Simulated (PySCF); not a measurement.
H5OSi2, charge +1, singlet, geometry from GFN2-xTB (a state made from the parent by changing its charge); CASSCF(8,9)/6-31G run with PySCF.

A correct input:

PySCF was given this input:
```python
from pyscf import gto, scf, mcscf
import numpy

mol = gto.M(
    atom='''
Si    1.59767789   -0.38605624    0.26028172
O     0.11243835   -0.02796892    0.01370924
Si   -1.58641245    0.38358956   -0.25715555
H     2.04017186   -1.68079200   -0.21618058
H     2.39899319    0.60873978    0.94405947
H    -1.45384528    1.77783136   -0.65334778
H    -1.93080505   -0.56837444   -1.30273665
H    -2.11173788    0.12088019    1.07476526
''',
    basis='6-31g',
    charge=1,
    verbose=4,
)

mf = scf.RHF(mol)
mf.kernel()
mc = mcscf.CASSCF(mf, 9, 8)
mc.fix_spin_(ss=0.0)
mc.kernel()
occ = numpy.linalg.eigvalsh(mc.fcisolver.make_rdm1(mc.ci, mc.ncas, mc.nelecas))[::-1]
ss = mc.fcisolver.spin_square(mc.ci, mc.ncas, mc.nelecas)[0]
print('natural occupations', occ.round(4), ' <S^2>', round(ss, 4))
```

It converges to -655.36731 Eh.

Edit:
```diff
 mf.kernel()
-mc = mcscf.CASSCF(mf, 9, 8)
+mc = mcscf.CASSCF(mf, 46, 8)
 mc.fix_spin_(ss=0.0)
```

Question: Predict the outcome of the edited job.

Answer: The active space reaches past the basis. The run stops with an error: `AssertionError`.

Edit:
```diff
 mc.fix_spin_(ss=0.0)
+mc.max_cycle_macro = 1
 mc.kernel()
```

Question: Predict the outcome of the edited job.

Answer: max_cycle_macro is too small. The run doesn't converge: `1-step CASSCF not converged,   1 macro ( 21 JK   4 micro) steps`.
